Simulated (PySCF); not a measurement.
PySCF job for C5H3Cl, SMILES C#CC=C=CCl, PBE/def2-TZVP. Geometry: PBE0-D3(BJ)/def2-SVP. This is a generated structure with no PubChem entry under its InChIKey; it may be hypothetical.

```python
import numpy as np
from pyscf import gto, scf, dft, lo
from pyscf.data import radii
from pyscf.prop.polarizability import rks as pol

mol = gto.M(
    atom='''
    C     3.28644113   -0.74145566    0.71348660
    C     2.28870877   -0.71011227    0.02431825
    C     1.14122669   -0.67986515   -0.81731074
    C    -0.09282484   -0.50228531   -0.38798997
    C    -1.31944958   -0.34041516    0.02456936
    Cl   -2.07863548    1.21214728    0.17114725
    H     4.16484479   -0.76669725    1.33177207
    H     1.30902114   -0.81636281   -1.89555420
    H    -1.96167566   -1.17864257    0.31183806
    ''',
    basis='def2-TZVP',
    charge=0,
    spin=0,
    max_memory=1600,
    verbose=4,
)
mf = dft.RKS(mol, xc='pbe').density_fit(auxbasis='def2-universal-jkfit')
mf.grids.level = 3
mf.conv_tol = 1e-10
mf.max_cycle = 100
mf.kernel()
mf.analyze()

# [left out here: the lines that compute and print the populations, bond orders and multipoles]
```

Log of the run:

```
[...]
MO #146 energy= 2.73442511907617   occ= 0
MO #147 energy= 2.75134454525564   occ= 0
MO #148 energy= 2.75716854020542   occ= 0
MO #149 energy= 2.7801880328929    occ= 0
MO #150 energy= 2.82425679802064   occ= 0
MO #151 energy= 2.82729542337029   occ= 0
MO #152 energy= 2.83177610221907   occ= 0
MO #153 energy= 2.84380801074195   occ= 0
MO #154 energy= 2.86622075958932   occ= 0
MO #155 energy= 2.9009177801932    occ= 0
MO #156 energy= 2.91725398038008   occ= 0
MO #157 energy= 2.92355350840261   occ= 0
MO #158 energy= 2.95407830180238   occ= 0
MO #159 energy= 2.97143208784148   occ= 0
MO #160 energy= 2.99412132573769   occ= 0
MO #161 energy= 2.99728107555626   occ= 0
MO #162 energy= 3.01427033289667   occ= 0
MO #163 energy= 3.0462598590076    occ= 0
MO #164 energy= 3.08664940058655   occ= 0
MO #165 energy= 3.09136786058745   occ= 0
MO #166 energy= 3.10559344008359   occ= 0
MO #167 energy= 3.13612926652933   occ= 0
MO #168 energy= 3.1839115793139    occ= 0
MO #169 energy= 3.21627278506789   occ= 0
MO #170 energy= 3.22319396571555   occ= 0
MO #171 energy= 3.25869016057531   occ= 0
MO #172 energy= 3.27731285091876   occ= 0
MO #173 energy= 3.37648985696504   occ= 0
MO #174 energy= 3.40217697043537   occ= 0
MO #175 energy= 3.40927974249566   occ= 0
MO #176 energy= 3.43671751056803   occ= 0
MO #177 energy= 3.46851249043359   occ= 0
MO #178 energy= 3.47849375209309   occ= 0
MO #179 energy= 3.61334618987672   occ= 0
MO #180 energy= 3.70352057735281   occ= 0
MO #181 energy= 3.70658958935821   occ= 0
MO #182 energy= 3.75931203858479   occ= 0
MO #183 energy= 3.89694478692305   occ= 0
MO #184 energy= 3.92941653259986   occ= 0
MO #185 energy= 3.96226861807278   occ= 0
MO #186 energy= 4.03118601532376   occ= 0
MO #187 energy= 4.06350704653994   occ= 0
MO #188 energy= 4.26366827242072   occ= 0
MO #189 energy= 4.31859924576529   occ= 0
MO #190 energy= 4.36803114677798   occ= 0
MO #191 energy= 4.42201122265289   occ= 0
MO #192 energy= 4.50820537562836   occ= 0
MO #193 energy= 4.70755476555264   occ= 0
MO #194 energy= 4.76842483900495   occ= 0
MO #195 energy= 4.78629612335223   occ= 0
MO #196 energy= 4.84954308608839   occ= 0
MO #197 energy= 4.89699084814707   occ= 0
MO #198 energy= 4.94133881393448   occ= 0
MO #199 energy= 5.10037689447035   occ= 0
MO #200 energy= 5.23602748282449   occ= 0
MO #201 energy= 5.41690792522256   occ= 0
MO #202 energy= 10.5236902650963   occ= 0
MO #203 energy= 10.5714702252751   occ= 0
MO #204 energy= 11.0485723682044   occ= 0
MO #205 energy= 22.0941921051501   occ= 0
MO #206 energy= 22.2133391860437   occ= 0
MO #207 energy= 22.506922740482    occ= 0
MO #208 energy= 22.9900665709145   occ= 0
MO #209 energy= 23.2605628359525   occ= 0
MO #210 energy= 25.1121878788143   occ= 0
 ** Mulliken pop on meta-lowdin orthogonal AOs  **
 ** Mulliken pop  **
pop of  0 C 1s            1.99985
pop of  0 C 2s            1.01225
pop of  0 C 3s            0.00596
pop of  0 C 4s            0.00064
pop of  0 C 5s            0.00015
pop of  0 C 2px           1.10036
pop of  0 C 2py           0.99551
pop of  0 C 2pz           1.05662
pop of  0 C 3px           0.00399
pop of  0 C 3py           0.00130
pop of  0 C 3pz           0.00220
pop of  0 C 4px           0.00155
pop of  0 C 4py           0.00045
pop of  0 C 4pz           0.00104
pop of  0 C 3dxy          0.00011
pop of  0 C 3dyz          0.00006
pop of  0 C 3dz^2         0.00014
pop of  0 C 3dxz          0.00212
pop of  0 C 3dx2-y2       0.00112
pop of  0 C 4dxy          0.00021
pop of  0 C 4dyz          0.00009
pop of  0 C 4dz^2         0.00020
pop of  0 C 4dxz          0.00009
pop of  0 C 4dx2-y2       0.00010
pop of  0 C 4f-3          0.00015
pop of  0 C 4f-2          0.00021
pop of  0 C 4f-1          0.00001
pop of  0 C 4f+0          0.00053
pop of  0 C 4f+1          0.00061
pop of  0 C 4f+2          0.00180
pop of  0 C 4f+3          0.00066
pop of  1 C 1s            1.99984
pop of  1 C 2s            0.93837
pop of  1 C 3s            0.00649
pop of  1 C 4s            0.00057
pop of  1 C 5s            0.00018
pop of  1 C 2px           1.03853
pop of  1 C 2py           0.99803
pop of  1 C 2pz           1.01526
pop of  1 C 3px           0.00461
pop of  1 C 3py           0.00077
pop of  1 C 3pz           0.00356
pop of  1 C 4px           0.00101
pop of  1 C 4py           0.00013
pop of  1 C 4pz           0.00065
pop of  1 C 3dxy          0.00055
pop of  1 C 3dyz          0.00008
pop of  1 C 3dz^2         0.00019
pop of  1 C 3dxz          0.00201
pop of  1 C 3dx2-y2       0.00119
pop of  1 C 4dxy          0.00012
pop of  1 C 4dyz          0.00013
pop of  1 C 4dz^2         0.00041
pop of  1 C 4dxz          0.00011
pop of  1 C 4dx2-y2       0.00013
pop of  1 C 4f-3          0.00025
pop of  1 C 4f-2          0.00033
pop of  1 C 4f-1          0.00002
pop of  1 C 4f+0          0.00051
pop of  1 C 4f+1          0.00066
pop of  1 C 4f+2          0.00164
pop of  1 C 4f+3          0.00063
pop of  2 C 1s            1.99985
pop of  2 C 2s            0.94716
pop of  2 C 3s            0.00458
pop of  2 C 4s            0.00140
pop of  2 C 5s            0.00019
pop of  2 C 2px           1.02240
pop of  2 C 2py           1.04139
pop of  2 C 2pz           1.09339
pop of  2 C 3px           0.00595
pop of  2 C 3py           0.00122
pop of  2 C 3pz           0.00418
pop of  2 C 4px           0.00231
pop of  2 C 4py           0.00015
pop of  2 C 4pz           0.00105
pop of  2 C 3dxy          0.00072
pop of  2 C 3dyz          0.00024
pop of  2 C 3dz^2         0.00100
pop of  2 C 3dxz          0.00179
pop of  2 C 3dx2-y2       0.00210
pop of  2 C 4dxy          0.00010
pop of  2 C 4dyz          0.00006
pop of  2 C 4dz^2         0.00029
pop of  2 C 4dxz          0.00011
pop of  2 C 4dx2-y2       0.00012
pop of  2 C 4f-3          0.00032
pop of  2 C 4f-2          0.00007
pop of  2 C 4f-1          0.00015
pop of  2 C 4f+0          0.00069
pop of  2 C 4f+1          0.00026
pop of  2 C 4f+2          0.00072
pop of  2 C 4f+3          0.00060
pop of  3 C 1s            1.99985
pop of  3 C 2s            0.95031
pop of  3 C 3s            0.00634
pop of  3 C 4s            0.00071
pop of  3 C 5s            0.00019
pop of  3 C 2px           1.05913
pop of  3 C 2py           0.94936
pop of  3 C 2pz           0.98891
pop of  3 C 3px           0.00510
pop of  3 C 3py           0.00409
pop of  3 C 3pz           0.00407
pop of  3 C 4px           0.00106
pop of  3 C 4py           0.00019
pop of  3 C 4pz           0.00024
pop of  3 C 3dxy          0.00042
pop of  3 C 3dyz          0.00015
pop of  3 C 3dz^2         0.00055
pop of  3 C 3dxz          0.00106
pop of  3 C 3dx2-y2       0.00178
pop of  3 C 4dxy          0.00032
pop of  3 C 4dyz          0.00007
pop of  3 C 4dz^2         0.00015
pop of  3 C 4dxz          0.00035
pop of  3 C 4dx2-y2       0.00012
pop of  3 C 4f-3          0.00061
pop of  3 C 4f-2          0.00022
pop of  3 C 4f-1          0.00002
pop of  3 C 4f+0          0.00054
pop of  3 C 4f+1          0.00061
pop of  3 C 4f+2          0.00103
pop of  3 C 4f+3          0.00134
pop of  4 C 1s            1.99985
pop of  4 C 2s            0.99863
pop of  4 C 3s            0.00539
pop of  4 C 4s            0.00133
pop of  4 C 5s            0.00012
pop of  4 C 2px           1.06900
pop of  4 C 2py           0.95179
pop of  4 C 2pz           1.09984
pop of  4 C 3px           0.00574
pop of  4 C 3py           0.00574
pop of  4 C 3pz           0.00154
pop of  4 C 4px           0.00182
pop of  4 C 4py           0.00095
pop of  4 C 4pz           0.00040
pop of  4 C 3dxy          0.00149
pop of  4 C 3dyz          0.00150
pop of  4 C 3dz^2         0.00217
pop of  4 C 3dxz          0.00166
pop of  4 C 3dx2-y2       0.00312
pop of  4 C 4dxy          0.00030
pop of  4 C 4dyz          0.00008
pop of  4 C 4dz^2         0.00010
pop of  4 C 4dxz          0.00014
pop of  4 C 4dx2-y2       0.00008
pop of  4 C 4f-3          0.00026
pop of  4 C 4f-2          0.00034
pop of  4 C 4f-1          0.00053
pop of  4 C 4f+0          0.00066
pop of  4 C 4f+1          0.00049
pop of  4 C 4f+2          0.00029
pop of  4 C 4f+3          0.00119
pop of  5 Cl 1s           1.99999
pop of  5 Cl 2s           1.99963
pop of  5 Cl 3s           1.86678
pop of  5 Cl 4s           0.00331
pop of  5 Cl 5s           0.00022
pop of  5 Cl 2px          1.99989
pop of  5 Cl 2py          1.99986
pop of  5 Cl 2pz          1.99990
pop of  5 Cl 3px          1.81680
pop of  5 Cl 3py          1.38469
pop of  5 Cl 3pz          1.91920
pop of  5 Cl 4px          0.00292
pop of  5 Cl 4py          0.00501
pop of  5 Cl 4pz          0.00164
pop of  5 Cl 5px          0.00017
pop of  5 Cl 5py          0.00033
pop of  5 Cl 5pz          0.00015
pop of  5 Cl 6px          0.00012
pop of  5 Cl 6py          0.00007
pop of  5 Cl 6pz          0.00006
pop of  5 Cl 3dxy         0.00527
pop of  5 Cl 3dyz         0.00428
pop of  5 Cl 3dz^2        0.00243
pop of  5 Cl 3dxz         0.00125
pop of  5 Cl 3dx2-y2      0.00377
pop of  5 Cl 4dxy         0.00016
pop of  5 Cl 4dyz         0.00008
pop of  5 Cl 4dz^2        0.00001
pop of  5 Cl 4dxz         0.00002
pop of  5 Cl 4dx2-y2      0.00029
pop of  5 Cl 4f-3         0.00020
pop of  5 Cl 4f-2         0.00011
pop of  5 Cl 4f-1         0.00018
pop of  5 Cl 4f+0         0.00010
pop of  5 Cl 4f+1         0.00006
pop of  5 Cl 4f+2         0.00007
pop of  5 Cl 4f+3         0.00039
pop of  6 H 1s            0.80938
pop of  6 H 2s            0.00679
pop of  6 H 3s            0.00408
pop of  6 H 2px           0.00076
pop of  6 H 2py           0.00019
pop of  6 H 2pz           0.00047
pop of  7 H 1s            0.82975
pop of  7 H 2s            0.00590
pop of  7 H 3s            0.00315
pop of  7 H 2px           0.00023
pop of  7 H 2py           0.00020
pop of  7 H 2pz           0.00066
pop of  8 H 1s            0.83119
pop of  8 H 2s            0.00626
pop of  8 H 3s            0.00335
pop of  8 H 2px           0.00044
pop of  8 H 2py           0.00052
pop of  8 H 2pz           0.00024
 [note: PySCF takes these on meta-Lowdin orbitals]
 ** Mulliken atomic charges  **
charge of    0C =     -0.19009
charge of    1C =     -0.01698
charge of    2C =     -0.13453
charge of    3C =      0.02112
charge of    4C =     -0.15655
charge of    5Cl =     -0.01942
charge of    6H =      0.17833
charge of    7H =      0.16011
charge of    8H =      0.15800
Dipole moment(X, Y, Z, Debye):  0.58927, -1.05939, -0.21708
Mulliken charges [-0.1144  0.0098 -0.229   0.0484 -0.1216 -0.0661  0.1694  0.1451  0.1584] spin [0. 0. 0. 0. 0. 0. 0. 0. 0.]
lowdin charges [-0.0685 -0.0893 -0.1432 -0.0602 -0.4653  0.375   0.1318  0.1753  0.1444] spin [0. 0. 0. 0. 0. 0. 0. 0. 0.]
meta_lowdin charges [-0.1901 -0.017  -0.1345  0.0211 -0.1565 -0.0194  0.1783  0.1601  0.158 ] spin [0. 0. 0. 0. 0. 0. 0. 0. 0.]
IAO charges [-0.2169 -0.0133 -0.176   0.0273 -0.2081  0.0008  0.2071  0.1909  0.1883] spin [0. 0. 0. 0. 0. 0. 0. 0. 0.]
bond order C1-C2: Mayer 2.597, Wiberg (Lowdin) 2.872
bond order C1-C3: Mayer -0.020, Wiberg (Lowdin) 0.292
bond order C2-C3: Mayer 1.280, Wiberg (Lowdin) 1.356
bond order C2-C4: Mayer 0.004, Wiberg (Lowdin) 0.272
bond order C3-C4: Mayer 1.850, Wiberg (Lowdin) 1.916
bond order C3-C5: Mayer 0.057, Wiberg (Lowdin) 0.316
bond order C4-C5: Mayer 1.897, Wiberg (Lowdin) 2.109
bond order C4-Cl6: Mayer 0.025, Wiberg (Lowdin) 0.242
bond order C5-Cl6: Mayer 1.164, Wiberg (Lowdin) 1.718
bond order C1-H7: Mayer 0.994, Wiberg (Lowdin) 0.915
bond order C2-H7: Mayer -0.020, Wiberg (Lowdin) 0.124
bond order C3-H8: Mayer 0.917, Wiberg (Lowdin) 0.779
bond order C4-H8: Mayer -0.005, Wiberg (Lowdin) 0.119
bond order C4-H9: Mayer -0.003, Wiberg (Lowdin) 0.128
bond order C5-H9: Mayer 0.919, Wiberg (Lowdin) 0.846
dipole / D [ 0.5893 -1.0594 -0.2171] traceless quadrupole (Buckingham) / D A [[ 4.1276  1.8196  2.2258]
 [ 1.8196 -3.9136  0.0838]
 [ 2.2258  0.0838 -0.2141]]
ESP charges [-0.5641  0.3065 -0.3994  0.2226 -0.3323 -0.0151  0.3415  0.2183  0.2221]
Isotropic polarizability 79.2550461438
Polarizability anisotropy 75.0559021938
 [note: both in bohr^3. PySCF takes this anisotropy from the diagonal elements only, in the input axes; the off-diagonal ones (xy -20.99, xz 4.67, yz 2.27) are left out, so the rotation-invariant anisotropy is larger]
```

Self-consistency was reached.

Cost: about 80 core-seconds (a rough figure).
